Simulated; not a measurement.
Results of a calculation; reference values are marked as such.
Neutral tennessine, 117 electrons, occupied as [Rn] 5f14 6d10 7s2 7p5 (a chosen configuration; the ground configuration is not known). Code: a radial shooting solver on a logarithmic mesh with Libxc functionals. Model: scalar-relativistic Kohn-Sham, PBE, spin-polarised, spherical densities, finite nucleus; open shells are filled with parallel spins first (spin-orbit coupling, left out, can overturn this in heavy ions); Fermi nuclear charge, rms radius 6.13 fm (estimated from 0.836 A^(1/3) + 0.57 fm).

Radial electron density D(r) = 4 pi r^2 rho(r):

```
   r/bohr * D(r) (the largest magnitude, 249, reaches the edge; | marks zero)
0.0004298 |        *
0.0005044 |          *
0.0005919 |           *
0.0006946 |             *
0.0008086 |                *
0.0009489 |                  *
 0.001114 |                     *
 0.001307 |                        *
 0.001533 |                           *
   0.0018 |                              *
 0.002095 |                                 *
 0.002458 |                                    *
 0.002885 |                                      *
 0.003386 |                                        *
 0.003973 |                                         *
 0.004662 |                                         *
 0.005428 |                                         *
  0.00637 |                                       *
 0.007475 |                                     *
 0.008772 |                                   *
  0.01029 |                                  *
  0.01208 |                                  *
  0.01418 |                                    *
   0.0165 |                                        *
  0.01937 |                                             *
  0.02273 |                                                   *
  0.02667 |                                                      *
   0.0313 |                                                      *
  0.03673 |                                                  *
  0.04276 |                                             *
  0.05018 |                                          *
  0.05888 |                                            *
   0.0691 |                                                  *
  0.08109 |                                                      *
  0.09516 |                                                    *
   0.1108 |                                              *
     0.13 |                                       *
   0.1526 |                                      *
    0.179 |                                         *
   0.2101 |                                          *
   0.2465 |                                   *
    0.287 |                         *
   0.3368 |                  *
   0.3953 |                  *
   0.4638 |                  *
   0.5443 |                *
   0.6388 |            *
   0.7496 |        *
   0.8727 |      *
    1.024 |     *
    1.202 |   *
     1.41 |  *
    1.655 | *
    1.942 |*
    2.261 |*
    2.653 |*
    3.114 *
    3.654 *
    4.288 *
    5.032 *
    5.858 *
    6.874 *
    8.067 *
    9.467 *
```

D(r) has 5 maxima, at r = 0.00448, 0.0287, 0.0851, 0.199, 0.453 bohr, and minima at 0.0112, 0.0514, 0.144, 0.371 bohr, inside which lie 1.76, 10.41, 30.25, 62.69 electrons.

Cost: the calculation behind this took 0.4 s (wall time) on one thread (processor not recorded).
